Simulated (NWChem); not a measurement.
System meant: Ga2Cl2F4; SMILES of its parts [F][Ga]([F])[Cl].[F][Ga]([F])[Cl]

Here is an NWChem input.

```
start job
memory heap 200 mb stack 900 mb global 1100 mb
geometry units angstroms noautoz
  Ga    -0.000024    -1.611464    -0.004665
  Ga     0.000024     1.611464    -0.004665
  Cl     1.664383    -0.000126    -0.001256
  F     -0.000967    -2.442597     1.515900
  F      0.000546    -2.435553    -1.529051
  Cl    -1.664383     0.000126    -0.001256
  F      0.000967     2.442597     1.515900
  F     -0.000546     2.435553    -1.529051
end
basis spherical
  * library def2-svp
end
dft
  xc pbe0
  iterations 4
  mulliken
end
task dft energy
```

End of the output:

```
    Atom       Charge   Shell Charges
 -----------   ------   -------------------------------------------------------
    1 Ga  31    30.93   2.00  2.00  1.92  0.58  0.21  5.99  5.83  0.97  0.59  7.83  2.04  0.96
    2 Ga  31    30.93   2.00  2.00  1.92  0.58  0.21  5.99  5.83  0.97  0.59  7.83  2.04  0.96
    3 Cl  17    16.72   2.00  1.96  1.03  0.71  5.82  2.23  2.95  0.02
    4 F    9     9.18   1.98  1.02  0.76  3.19  2.23  0.00
    5 F    9     9.18   1.98  1.02  0.76  3.19  2.23  0.00
    6 Cl  17    16.72   2.00  1.96  1.03  0.71  5.82  2.23  2.95  0.02
    7 F    9     9.18   1.98  1.02  0.76  3.19  2.23  0.00
    8 F    9     9.18   1.98  1.02  0.76  3.19  2.23  0.00

 center of mass
 --------------
 x =   0.00000000 y =  -0.00000000 z =  -0.00005385

 moments of inertia (a.u.)
 ------------------
        3521.845239123102           0.000000000000           0.000000000000
           0.000000000000        1320.895276353229           0.000000000000
           0.000000000000           0.000000000000        3584.661486207419

     Multipole analysis of the density
     ---------------------------------

     L   x y z        total         alpha         beta         nuclear
     -   - - -        -----         -----         ----         -------
     0   0 0 0     -0.000000    -66.000000    -66.000000    132.000000

     1   1 0 0      0.000000      0.000000      0.000000      0.000000
     1   0 1 0     -0.000000     -0.000000     -0.000000     -0.000000
     1   0 0 1      0.003440      0.001720      0.001720      0.000000

     2   2 0 0    -52.121122   -194.232348   -194.232348    336.343573
     2   1 1 0     -0.000000     -0.000000     -0.000000      0.000000
     2   1 0 1     -0.000000     -0.000000     -0.000000      0.000000
     2   0 2 0    -64.186459   -701.971651   -701.971651   1339.756842
     2   0 1 1     -0.000000     -0.000000     -0.000000      0.000000
     2   0 0 2    -64.841906   -181.416557   -181.416557    297.991208

 ------------------------------------------------------------------------
 dft energy failed                                                                                  0
 ------------------------------------------------------------------------
 ------------------------------------------------------------------------
  current input line :
    21: task dft energy
 ------------------------------------------------------------------------
 ------------------------------------------------------------------------
 This type of error is most commonly associated with calculations not reaching convergence criteria
 ------------------------------------------------------------------------
 For more information see the NWChem manual at https://nwchemgit.github.io

0:dft energy failed:Received an Error in Communication
```

Can this run be used? If not, why, and what is the fix?

The run did not converge; its last values are not results. Cause: the SCF was allowed too few iterations. This input runs:
```
start job
memory heap 200 mb stack 900 mb global 1100 mb
geometry units angstroms noautoz
  Ga    -0.000024    -1.611464    -0.004665
  Ga     0.000024     1.611464    -0.004665
  Cl     1.664383    -0.000126    -0.001256
  F     -0.000967    -2.442597     1.515900
  F      0.000546    -2.435553    -1.529051
  Cl    -1.664383     0.000126    -0.001256
  F      0.000967     2.442597     1.515900
  F     -0.000546     2.435553    -1.529051
end
basis spherical
  * library def2-svp
end
dft
  xc pbe0
  iterations 150
  mulliken
end
task dft energy
```
It converges to -5167.50875 Ha (PBE0/def2-SVP).
